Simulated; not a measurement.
Fractional charge and spin in the 6s shell of polonium: the spin-up occupation runs from 0 to 1 and the spin-down occupation from 0 to 1; the fullest corner is Po, [Xe] 4f14 5d10 6p(up 2, down 2) 6s(up 1, down 1). Method: scalar-relativistic Kohn-Sham, PBE, spin-polarised, spherical densities, finite nucleus; Fermi nuclear charge, rms radius of each element as measured or else 0.836 A^(1/3) + 0.57 fm; computed with a radial shooting solver on a logarithmic mesh with Libxc functionals. Energy (eV) minus the two flat planes that join the four corners (they meet along the diagonal where the two added fractions sum to one electron); zero is where a piecewise linear energy would lie.

down \ up,0,0.25,0.5,0.75,1
0,0.000,-0.908,-1.204,-0.898,0.000
0.25,-0.908,-1.153,-0.798,0.147,-0.823
0.5,-1.204,-0.798,0.196,-0.727,-1.088
0.75,-0.898,0.147,-0.727,-1.040,-0.808
1,0.000,-0.823,-1.088,-0.808,0.000

Corners above the fullest one (they belong to Po+ and the next ion): (up 1, down 0) 21.146 eV, (up 0, down 1) 21.146 eV, (up 0, down 0) 52.264 eV. With half an added electron in each spin the energy lies 0.196 eV from the planes, and with half an added electron in spin up alone -1.204 eV. The planes are only a guide here: the flat-plane condition holds for ground states with one frontier orbital, while this shell lies below other occupied shells, so the corners above the fullest one are inner-hole states and not the ground states of those ions.

Cost: 15 timed runs behind this took 0.37 to 0.4 s of wall time each (median 0.39 s), on one thread of Arm Neoverse N1. The hosts were shared with other jobs, which can slow a run.
